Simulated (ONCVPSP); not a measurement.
## Building the ONCV potential for Am (LDA (Perdew-Zunger), scalar-relativistic).

Input for ONCVPSP 4.0.1:

```
# ATOM AND REFERENCE CONFIGURATION
# atsym  z   nc   nv     iexc    psfile
  Am 95.00   15    2        3      upf
#
#   n    l    f
    1    0    2.00
    2    0    2.00
    2    1    6.00
    3    0    2.00
    3    1    6.00
    3    2   10.00
    4    0    2.00
    4    1    6.00
    4    2   10.00
    4    3   14.00
    5    0    2.00
    5    1    6.00
    5    2   10.00
    6    0    2.00
    6    1    6.00
    5    3    7.00
    7    0    2.00
#
# PSEUDOPOTENTIAL AND OPTIMIZATION
# lmax
    3
#
#   l,   rc,      ep,       ncon, nbas, qcut
    0    2.95    0.00    4    8    2.10
    1    2.70    0.47    3    5    3.50
    2    2.25    0.42    3    7    3.80
    3    1.10    0.00    4    8   11.00
#
# LOCAL POTENTIAL
# lloc, lpopt,  rc(5),   dvloc0
    4    4    0.80    1.00
#
# VANDERBILT-KLEINMAN-BYLANDER PROJECTORs
# l, nproj, debl
    0    2    1.00
    1    2    3.30
    2    2    1.40
    3    3    0.70
#
# MODEL CORE CHARGE
# icmod, fcfact, rcfact
    3    5.50    1.10
#
# LOG DERIVATIVE ANALYSIS
# epsh1, epsh2, depsh
   -2.00    5.00    0.02
#
# OUTPUT GRID
# rlmax, drl
    6.00    0.01
#
# TEST CONFIGURATIONS
# ncnf
    4
# nvcnf
#   n    l    f
    2
    5    3    7.00
    7    0    1.00
#
    2
    5    3    7.00
    7    0    0.00
#
    2
    5    3    6.00
    7    0    0.00
#
    3
    5    3    7.00
    7    0    0.00
    7    1    1.00
#
```

Command:

```bash
oncvpsp.x < Am.dat > Am.out
```

Output (shortened: citation, most of the input echo, consistency checks and plot data are left out):

```
ONCVPSP  (Optimized Norm-Conservinng Vanderbilt PSeudopotential)
scalar-relativistic version 4.0.1

test_data: must have ncon+3 <= nbas <= ncon+5, l=   1
 for nproj=2
ERROR: test_data found   1 ERROR; stopping
```

The run stopped because the input breaks a rule of the program on the basis size: nbas must lie between ncon + 3 and ncon + 5.

The run took about 0.01 s on one core of a shared server CPU.
